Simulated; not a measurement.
Reaction (substitution at a C–N bond): `NC(N)=O` + `N[SiH3]` → `NC(=O)N[SiH3]` + NH₃

Computed with an electronic-structure code on PBE0-D4/def2-TZVP structures; ΔE is electronic, products minus reactants. CCSD(T)/CBS adds triple-zeta CCSD(T) − MP2 to the extrapolated MP2 energy (def2 sets, frozen cores). This one scheme is used for every species. DFT in def2-TZVPP. B3LYP here is the variant with VWN-RPA as its local correlation; programs differ in this. Each species was taken in one conformer, which may not be the lowest.

`NC(N)=O`:

```xyz
8

N     0.184    1.166   -0.011
C     0.456   -0.176    0.122
N    -0.626   -0.995   -0.107
O     1.553   -0.600    0.415
H     1.009    1.741   -0.040
H    -0.553    1.444   -0.637
H    -0.476   -1.947    0.182
H    -1.547   -0.632    0.076
```

`N[SiH3]`:

Cartesian coordinates in Å:
```
N 0.844 0.337 0.558
Si -0.549 -0.100 -0.351
H 1.757 0.261 0.138
H 0.886 0.121 1.540
H -0.463 0.574 -1.672
H -0.730 -1.561 -0.608
H -1.746 0.368 0.395
```

`NC(=O)N[SiH3]`:

Cartesian coordinates in Å:
```
N -0.570 -0.724 1.919
C -0.271 0.109 0.876
O -0.346 1.323 0.957
N 0.092 -0.477 -0.306
Si 0.402 0.605 -1.647
H -0.669 -0.266 2.808
H -0.205 -1.660 1.937
H 0.060 -1.479 -0.397
H 1.555 1.491 -1.371
H -0.793 1.396 -2.016
H 0.744 -0.319 -2.762
```

NH₃:

Cartesian coordinates in Å:
```
N 0.199 0.098 0.174
H -0.076 -0.847 0.413
H -0.639 0.667 0.200
H 0.517 0.081 -0.787
```

```csv
level,ΔE (kJ/mol),difference from CCSD(T)/CBS
PBE0-D4,-9.5,3.8
B3LYP-D4,-10.1,3.2
ωB97X-V,-9.3,4.0
ωB97M-V,-10.0,3.3
PBE,-6.3,7.0
PBE0,-6.1,7.2
MP2/def2-QZVPP,-13.4,-0.1
SCS-MP2/def2-QZVPP,-11.6,1.7
MP2/CBS(def2),-13.4,-0.1
CCSD/CBS(def2),-11.4,1.9
CCSD(T)/CBS,-13.3,0
```

Largest T1 diagnostic among the species: 0.014.

The D4 term adds −5.9 kJ/mol with B3LYP and −3.4 kJ/mol with PBE0; it sums over pairs of atoms, weighted by their polarisabilities, and B3LYP, whose exchange is more repulsive, gets the larger term. In def2-TZVPP, CCSD(T) changes the Hartree–Fock value by −9.8 kJ/mol (the triples alone add −1.9 kJ/mol) and MP2 changes it by −9.9 kJ/mol.

CCSD(T)/CBS has its own doubt, a few kJ/mol and more with outer-core shells, so smaller differences from it don't rank the levels.

Wall-clock times of runs on species here (4 to 11 atoms): PBE0-D4/def2-TZVPP single point (4 runs), 0.46 to 2.6 s each; B97M-V/def2-TZVPP single point (3 runs), 1.2 to 3.3 s each; wB97M-V/def2-TZVPP single point (4 runs), 1.9 to 11 s each; PBE0-D4/def2-TZVP relaxation (4 runs), 2.4 to 27 s each; PBE0-D4/def2-TZVP vibrational analysis (3 runs), 7.5 to 42 s each; CCSD(T)/def2-QZVPP single point (2 runs), 10 to 49 s each. They ran on 2 to 4 threads of various AMD EPYC and Arm Neoverse processors. The hosts were shared, and the program was a development build.
